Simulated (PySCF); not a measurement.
## A small calculation by hand: chemical shift, span and skew from a shielding tensor

Ga(H)2(Me)(PH3) (CH₈GaP), SMILES P.[CH3][GaH2] (of its parts, which are bonded in the computed structure), neutral, multiplicity 1. Atoms are numbered in the order given.

```xyz
11

Ga    -0.4789    -0.6326     0.0000
H     -1.2921    -0.5672     1.3494
H     -1.2921    -0.5672    -1.3494
C      1.3090    -1.4928     0.0000
H      1.1737    -2.5879     0.0000
H      1.8995    -1.2396    -0.8950
H      1.8995    -1.2396     0.8950
P      0.2237     1.8192     0.0000
H      1.0104     2.3252     1.0691
H      1.0104     2.3252    -1.0691
H     -0.7735     2.8298     0.0000
```

Geometry optimised at r2SCAN-D4/def2-SVP. The structure was generated by enumeration; whether it is a known compound was not checked.

GIAO shieldings from PBE/pcSseg-1 (PySCF), non-relativistic, no solvent. The symmetric part of the tensor of P8 has the principal values 508.9, 510.2, 515.9 ppm. The same nucleus in PH3 has σ = 576.8 ppm at this level (PySCF, at its B3LYP-D3(BJ)/def2-TZVP geometry).

Task: Work out the isotropic shielding, the ³¹P shift against PH3, the span and the skew.

Result: 
σ(iso) = (σ11 + σ22 + σ33)/3 = 511.7 ppm. δ = σ(ref) − σ(iso) = 576.8 − (511.7) = 65.1 ppm.
Span Ω = σ33 − σ11 = 7.0 ppm. Skew κ = 3(σ(iso) − σ22)/Ω = 0.63. Tumbling in solution averages the tensor to δ; in a static solid the shielding alone would spread this spin-1/2 line over Ω.
